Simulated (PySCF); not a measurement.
**Basis-set dependence of AtO at MP2**

PySCF, ROHF reference; doublet, unpaired electrons π ↑; De to At + O without counterpoise correction. Frozen cores follow the default of each basis and core potential.

| basis | relativity | functions | Re (Å) | ωe (cm⁻¹) | De (eV) | frozen orbitals |
| --- | --- | --- | --- | --- | --- | --- |
| cc-pVDZ-PP/cc-pVDZ | scalar-relativistic core potentials | 37 | 2.092 | 539 | 1.17 | 5 |
| def2-SVP | scalar-relativistic core potentials | 40 | 2.087 | 540 | 1.20 | 5 |
| def2-SVPD | scalar-relativistic core potentials | 58 | 2.078 | 546 | 1.57 | 5 |

Problem. How does each smaller set differ from the one with most functions, def2-SVPD?

Solution. cc-pVDZ-PP/cc-pVDZ: +1.4 pm, -1.3 % in ωe, -0.40 eV in De; def2-SVP: +0.9 pm, -1.1 % in ωe, -0.37 eV in De. All at MP2; the set with most functions is neither the basis-set limit nor always the best.

Correlated steps freeze 5 core orbitals. Correlated levels converge slowly with the basis: in double zeta they bind strong bonds too weakly, by up to about 1 eV, and carry superposition errors of some tenths. These are scalar-relativistic numbers at best; spin–orbit coupling would shift them, the dissociation energy most. The state was picked by a PBE0 search and need not be the measured ground state.
